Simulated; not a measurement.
Mulliken charges of `CN1BC1` from r2SCAN/def2-TZVPP (PBE0-D4/def2-TZVP geometry).

| atom | x (Å) | y (Å) | z (Å) | charge (e) |
| --- | --- | --- | --- | --- |
| C1 | -0.450 | 1.246 | 0.411 | -0.030 |
| N2 | -0.127 | 0.004 | -0.200 | 0.012 |
| B3 | -0.151 | -0.982 | -1.107 | -0.159 |
| C4 | 0.755 | -1.108 | 0.160 | -0.114 |
| H5 | -0.886 | 1.090 | 1.403 | 0.056 |
| H6 | 0.446 | 1.865 | 0.531 | 0.056 |
| H7 | -1.169 | 1.787 | -0.207 | 0.059 |
| H8 | -0.619 | -1.339 | -2.134 | 0.018 |
| H9 | 0.456 | -1.705 | 1.024 | 0.050 |
| H10 | 1.828 | -0.909 | 0.123 | 0.050 |

Question: By hand: the dipole of these point charges (1 e Å = 4.8032 D).

Answer: Σ q r = (-0.041, 0.361, 0.258) e Å, of length 0.446 e Å = 2.14 D.

Question: How does the dipole of the full density compare? (An estimate is asked.)

Answer: The calculation gave: (-0.066, 0.265, 0.135) e Å, 1.46 D; the point charges give 1.47 times that, at 11° from its direction.

Point charges leave out the atoms' own dipoles, such as those of lone pairs, and Mulliken's split depends on the basis, so the two needn't agree.

Wall-clock times of runs on this molecule (10 atoms): PBE0-D4/def2-TZVPP single point, 2.2 s; PBE0-D4/def2-TZVP relaxation, 12 s; PBE0-D4/def2-TZVP vibrational analysis, 1.7 min. They ran on 2 threads of Arm Neoverse V2. The hosts were shared with other jobs. The program was a development build.
